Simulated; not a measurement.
The numbers below are computed, except where a source is named.
Mt I, 109 electrons, occupied as [Rn] 5f14 6d9 (a chosen configuration; the ground configuration is not known). Level of theory: Dirac Kohn-Sham, B86b exchange with PBE correlation, spin-unpolarised, spherical densities, point nucleus; open shells are shared between the two j in proportion to 2j + 1 (a radial shooting solver on a logarithmic mesh with Libxc functionals).

Normalised radial functions P(r) = r R(r) (large component), r in bohr:

```
   r/bohr * 5f5/2, o 6p3/2 (the largest magnitude, 1.25, reaches the edge; | marks zero, & curves that meet)
 0.002362                             &
 0.003279                             &
 0.004516                             *o
 0.006268                             *o
 0.008702                             * o
  0.01208                             *  o
  0.01664                             *   o
  0.02309                             *    o
  0.03206                             |*  o
   0.0445                             |&
  0.06129                          o  |  *
  0.08508                       o     |      *
   0.1181                         o   |           *
   0.1639                             |   o          *
   0.2258                             |       o   *
   0.3134                             &
   0.4351            *     o          |
    0.604  *                    o     |
   0.8384     *                       |            o
    1.155               *             |                     o
    1.603                       *     |                o
    2.225                           * |       o
    3.089                             * o
    4.254                             &
    5.905                             &
    8.197                             &
    11.38                             &
```

5f5/2: eigenvalue -49.232 eV, 1 radial node at r = 0.313 bohr, <r> = 0.769 bohr, 90 % of the charge inside 1.17 bohr. 6p3/2: eigenvalue -41.394 eV, 4 radial nodes at r = 0.0503, 0.140, 0.312, 0.675 bohr, <r> = 1.34 bohr, 90 % of the charge inside 1.93 bohr.

Cost: the run behind this took 0.35 s on one thread (processor not recorded).
